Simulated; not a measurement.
Results of a calculation; reference values are marked as such.
Ionisation ladder of potassium, from K I to K XIX. Each ion is in the ground configuration listed by NIST, and IE = E(next ion) - E(this ion), with E = 0 for the bare nucleus. Level of theory: Dirac Kohn-Sham, PBE, spin-unpolarised, spherical densities, finite nucleus; open shells fill j = l - 1/2 first; Fermi nuclear charge, rms radius 3.4349 fm (a radial shooting solver on a logarithmic mesh with Libxc functionals).

species  configuration  E (hartree)  IE, Delta-SCF (eV)  -e(HOMO) (eV)   HOMO  IE, NIST (eV)       kind  error (eV)
K I           [Ar] 4s1   -602.08908               4.314          2.319  4s1/2          4.341       exp.      -0.027
K II              [Ar]   -601.93056              31.834         24.793  3p3/2         31.625       exp.      +0.209
K III     [Ne] 3s2 3p5   -600.76068              46.777         39.099  3p3/2         45.803  semi-emp.      +0.974
K IV      [Ne] 3s2 3p4   -599.04164              62.884         54.649  3p3/2          60.92  semi-emp.      +1.967
K V       [Ne] 3s2 3p3   -596.73070              80.017         71.290  3p3/2           82.7  semi-emp.      -2.643
K VI      [Ne] 3s2 3p2   -593.79013              98.484         89.290  3p1/2           99.4  semi-emp.      -0.956
K VII     [Ne] 3s2 3p1   -590.17091              117.36         107.81  3p1/2          117.6       exp.        -0.2
K VIII        [Ne] 3s2   -585.85803              155.81         145.82  3s1/2         154.87  semi-emp.        +0.9
K IX          [Ne] 3s1   -580.13210              176.00         165.83  3s1/2         175.82  semi-emp.        +0.2
K X               [Ne]   -573.66437              504.91         473.25  2p3/2          503.7  semi-emp.        +1.2
K XI      [He] 2s2 2p5   -555.10923              570.06         537.03  2p3/2            566  semi-emp.        +4.5
K XII     [He] 2s2 2p4   -534.15996              637.84         603.52  2p3/2            631  semi-emp.        +6.7
K XIII    [He] 2s2 2p3   -510.71974              708.10         672.57  2p3/2          714.7  semi-emp.        -6.6
K XIV     [He] 2s2 2p2   -484.69740              784.65         747.80  2p1/2          786.3  semi-emp.        -1.6
K XV      [He] 2s2 2p1   -455.86203              859.61         821.83  2p1/2          860.9  semi-emp.        -1.3
K XVI         [He] 2s2   -424.27179              969.38         937.29  2s1/2          967.7  semi-emp.        +1.7
K XVII        [He] 2s1   -388.64758              1032.0         1001.2  2s1/2         1034.5     theory        -2.6
K XVIII           [He]   -350.72281              4638.0         4496.0  1s1/2         4610.8     theory       +27.2
K XIX              1s1   -180.27978              4905.7         4778.5  1s1/2         4934.0     theory       -28.4

Reference values: NIST Atomic Spectra Database (exp. = measured, semi-emp. = semi-empirical, theory = theoretical value adopted there). Errors are taken from the NIST values before rounding. The ionisation energy per charge of the ion left behind rises most, in proportion, at K XVIII ([He]), from 60.705 to 257.67 eV. Against the entries that are not theoretical the mean signed error is +0.2 % and the largest +3.2 %. Spin polarisation and multiplet splitting are left out, so open shells lie too high by an amount that depends on their filling.

Beside tabulated values, note that spin-unpolarised runs miss the spin-polarisation part of the exchange energy of open shells.

Run times: 19 timed runs behind this took 0.02 to 0.07 s of wall time each (median 0.04 s), on one thread (processor not recorded).
